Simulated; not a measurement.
Reaction (cleavage of the Al–Si bond): `OB[SiH2][AlH2]` + `O=CN[SiH3]` → `O=C[N]([AlH2])[SiH3]` + `OB[SiH3]`

Program: an electronic-structure code. Geometries: PBE0-D4/def2-TZVP. ΔE: electronic, gas phase. CBS: MP2 limit from def2 TZ/QZ plus the TZ coupled-cluster correction, frozen cores. DFT in def2-TZVPP. B3LYP here is the variant with VWN-RPA as its local correlation; programs differ in this. Each species was taken in one conformer, which may not be the lowest.

`OB[SiH2][AlH2]`:

Z-matrix (Å, degrees):
```
Si
B 1 2.020
Al 1 2.453 2 107.9
H 1 1.495 2 109.0 3 -117.0
H 1 1.491 2 112.6 3 122.8
O 2 1.353 1 119.4 3 -93.8
H 2 1.206 1 121.3 3 83.0
H 3 1.590 1 121.6 2 108.6
H 3 1.591 1 120.0 2 -69.4
H 6 0.962 2 113.5 1 177.9
```

`O=CN[SiH3]`:

Z-matrix (Å, degrees):
```
Si
N 1 1.760
H 1 1.480 2 110.9
H 1 1.485 2 103.9 3 118.2
H 1 1.480 2 110.9 3 -123.5
C 2 1.356 1 119.0 3 61.8
H 2 1.007 1 123.5 3 -118.3
O 6 1.210 2 122.5 1 0.0
H 6 1.105 2 114.9 1 180.0
```

`O=C[N]([AlH2])[SiH3]`:

```xyz
11

O     0.630    0.573   -2.171
C    -0.109   -0.131   -1.521
N    -0.132   -0.131   -0.149
Al   -1.256   -1.196    0.793
Si    1.046    1.016    0.515
H    -0.820   -0.825   -2.005
H    -2.201   -2.125   -0.065
H    -1.205   -1.117    2.364
H     0.730    2.406    0.114
H     2.429    0.646    0.138
H     0.888    0.884    1.988
```

`OB[SiH3]`:

Z-matrix (Å, degrees):
```
Si
B 1 2.027
H 1 1.492 2 109.6
H 1 1.488 2 113.7 3 -121.5
H 1 1.492 2 109.6 3 117.0
O 2 1.350 1 119.4 3 121.3
H 2 1.206 1 121.4 3 -58.6
H 6 0.962 2 113.7 1 -180.0
```

CCSD(T)/CBS gives -82.8 kJ/mol.

Task: Another level gave -79.9 kJ/mol. Which?
A. PBE-D4/def2-TZVPP
B. ωB97M-V/def2-TZVPP
C. B3LYP-D4/def2-TZVPP
D. MP2/def2-TZVPP

Result: C. B3LYP-D4 -79.9, ωB97M-V -85.7, PBE-D4 -60.8, MP2/def2-TZVPP -92.8 kJ/mol.

Largest T1 diagnostic among the species: 0.015.

From PBE to PBE0 (25 % exact exchange), in def2-TZVPP and without D4, ΔE moves by −4.7 kJ/mol. The D4 term adds −4.9 kJ/mol with B3LYP and −2.5 kJ/mol with PBE0; it sums over pairs of atoms, weighted by their polarisabilities, and B3LYP, whose exchange is more repulsive, gets the larger term.

CCSD(T)/CBS has its own doubt, a few kJ/mol and more with outer-core shells, so smaller differences from it don't rank the levels.

Wall-clock times of runs on species here (8 to 11 atoms): PBE-D4/def2-TZVPP single point (4 runs), 1.4 to 2.8 s each on 2 to 4 threads; PBE0-D4/def2-TZVPP single point (4 runs), 1.4 to 3.6 s each on 2 to 4 threads; B97M-V/def2-TZVPP single point (3 runs), 4.4 to 11 s each on 2 threads; wB97M-V/def2-TZVPP single point (4 runs), 5.5 to 13 s each on 2 to 4 threads; CCSD(T)/def2-TZVPP single point (4 runs), 23 s to 2.5 min each on 2 to 4 threads; PBE0-D4/def2-TZVP vibrational analysis (3 runs), 57 s to 1.8 min each on 2 threads. They ran on various AMD EPYC and Arm Neoverse processors. The hosts were shared, so the times are rough. The program was a development build.
